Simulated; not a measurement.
Molecule: GaCl, charge 0, multiplicity 3. SMILES: [Cl][Ga]
Geometry: optimised at B3LYP-D3(BJ)/def2-TZVP.

Wanted: vertical singlet-triplet gap (E(singlet) - E(triplet); the singlet is one closed-shell determinant, which may describe it poorly; each state is the SCF solution reached for its spin), in kJ/mol. Correlated levels leave the core frozen; radicals and triplets are spin-unrestricted; no spin-orbit term is included. The frozen core is the preceding noble-gas configuration, with the filled d and f shells of earlier blocks. No relativistic terms. Basis-set limits of correlation are two-point, X^-3; Hartree-Fock from the larger set.

| level | program | vertical singlet-triplet gap (kJ/mol) |
|---|---|---|
| HF/def2-QZVPPD | unnamed code | -250.5 |
| PBE/def2-TZVPD | unnamed code | -342.9 |
| PBE0/def2-TZVPD | unnamed code | -331.1 |
| wB97M-V/def2-TZVPD | unnamed code | -354.0 |

**Question.** Predict the CCSD(T)/CBS(def2-TZVPPD,def2-QZVPPD) result.

**Answer.** -324.3 kJ/mol, so wB97M-V/def2-TZVPD differs from it by -29.7 kJ/mol.
